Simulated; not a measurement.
Species: Ts. Configuration: [Rn] 5f14 6d10 7s2 7p5 (a chosen configuration; the ground configuration is not known).

Calculated with a radial shooting solver on a logarithmic mesh with Libxc functionals: Dirac Kohn-Sham, BLYP, spin-unpolarised, spherical densities, point nucleus; open shells fill j = l - 1/2 first.

Energy parts (eV):
total: -1465126.90
kinetic: 2315612.77
electron-nucleus: -4269603.66
Hartree: 510092.61
exchange-correlation: -21228.63

Orbitals (lengths in bohr, moments of r in powers of bohr; <r^-3> diverges for s and p1/2):
orbital  occ.  eigenvalue (eV)   <1/r>  <r^-3>      <r^4>  small-component weight
1s1/2       2        -219150.1   222.5       -  4.446e-08                2.37e-01
2s1/2       2        -45621.11   60.62       -  5.147e-06                5.92e-02
2p1/2       2        -44175.19   59.93       -  2.650e-06                5.93e-02
2p3/2       4        -29989.16   30.31   88020  9.602e-06                4.26e-02
3s1/2       2        -12344.35   20.59       -  0.0001902                2.07e-02
3p1/2       2        -11722.51   20.31       -  0.0001536                2.07e-02
3p3/2       4        -8259.013   12.43   24470  0.0003872                1.57e-02
3d3/2       4        -7438.398   12.33    4447  0.0002304                1.56e-02
3d5/2       6        -6891.213   11.32    2834  0.0002870                1.47e-02
4s1/2       2        -3614.124   8.581       -   0.003572                8.16e-03
4p1/2       2        -3323.096   8.399       -   0.003447                8.03e-03
4p3/2       4        -2321.129   5.743    7328   0.007567                6.13e-03
4d3/2       4        -1917.729   5.576    1314   0.007041                5.89e-03
4d5/2       6        -1766.885   5.215   804.4   0.008407                5.53e-03
4f5/2       6        -1239.434   5.009   222.0   0.006628                5.17e-03
4f7/2       8        -1194.412   4.875   199.1   0.007194                5.02e-03
5s1/2       2        -988.7511   3.935       -    0.05010                3.18e-03
5p1/2       2        -859.2979   3.794       -    0.05446                3.04e-03
5p3/2       4        -562.7410   2.773    2165     0.1169                2.26e-03
5d3/2       4        -388.9534   2.576   356.5     0.1479                2.01e-03
5d5/2       6        -349.0885   2.426   213.5     0.1773                1.87e-03
6s1/2       2        -206.0429   1.783       -     0.7692                1.03e-03
6p1/2       2        -157.1977   1.659       -     0.9851                9.18e-04
5f5/2       6        -141.0469   2.091   46.44     0.3160                1.44e-03
5f7/2       8        -131.9182   2.036   40.98     0.3470                1.39e-03
6p3/2       4         -87.8803   1.228   477.0      2.436                6.06e-04
6d3/2       4         -33.1010  0.9969   57.46      5.918                4.10e-04
6d5/2       6         -26.8900  0.9273   32.55      7.830                3.61e-04
7s1/2       2         -23.9500  0.7067       -      22.73                2.07e-04
7p1/2       2         -12.0430  0.5890       -      49.15                1.44e-04
7p3/2       3          -4.4223  0.3928   41.22      242.6                6.34e-05

The highest occupied level is 7p3/2 at -4.422 eV. Summed over all electrons, <r^2> = 98.41 bohr^2, which gives a Langevin (diamagnetic) susceptibility term of -77.9 x 10^-6 cm^3/mol. The density falls to 0.001 e/bohr^3 at r = 4.91 bohr.

The calculation behind this needed 0.32 s of wall time on one thread (processor not recorded).
